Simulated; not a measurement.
Reactions of BCl$_{2}$H$_{2}$InO, SMILES `[OH][InH][B](Cl)Cl`.

Isolated molecules relaxed with PBE0-D4/def2-TZVP; ΔE leaves out vibrations. CCSD(T)/CBS adds triple-zeta CCSD(T) − MP2 to the extrapolated MP2 energy (def2 sets, frozen cores). This one scheme is used for every species. Elements past krypton have def2 core potentials. For Ge, I, In outer-core shells are correlated without core-valence functions, which leaves a few kJ/mol of doubt a bond. Scalar relativity is left out up to krypton. One conformer a species, not always the lowest.

| reaction | CCSD/CBS(def2) (eV) | CCSD(T)/CBS(def2) (eV) |
| --- | --- | --- |
| `[OH][InH][B](Cl)Cl` + `[ZnH2]` → `[OH][InH][ZnH]` + `ClBCl` | -0.89 | -0.84 |
| `[OH][InH][B](Cl)Cl` + `CCN` → `[NH2][InH][OH]` + `CCB(Cl)Cl` | -1.07 | -1.06 |
| `[OH][InH][B](Cl)Cl` + GeH₄ → `Cl[B](Cl)[GeH3]` + `[OH][InH2]` | 0.02 | 0.03 |
| `[OH][InH][B](Cl)Cl` + HI → `ClB(Cl)I` + `[OH][InH2]` | -0.55 | -0.56 |
| `[OH][InH][B](Cl)Cl` + H–F → `[OH][InH][F]` + `ClBCl` | -0.72 | -0.68 |
| `[OH][InH][B](Cl)Cl` + `N[SiH3]` → `[OH][InH][NH][SiH3]` + `ClBCl` | -0.41 | -0.41 |

Largest T1 diagnostic: 0.017, for `[OH][InH][F]`.

Wall times of runs on species here (2 to 10 atoms): PBE0-D4/def2-TZVP relaxation (16 runs), 0.76 to 32 s each; PBE0-D4/def2-TZVP vibrational analysis (15 runs), 1.2 s to 3.8 min each. They ran on 2 to 4 threads of various AMD EPYC, Arm Neoverse and Intel Xeon processors (where recorded). Some hosts were shared with other jobs. The program was a development build.
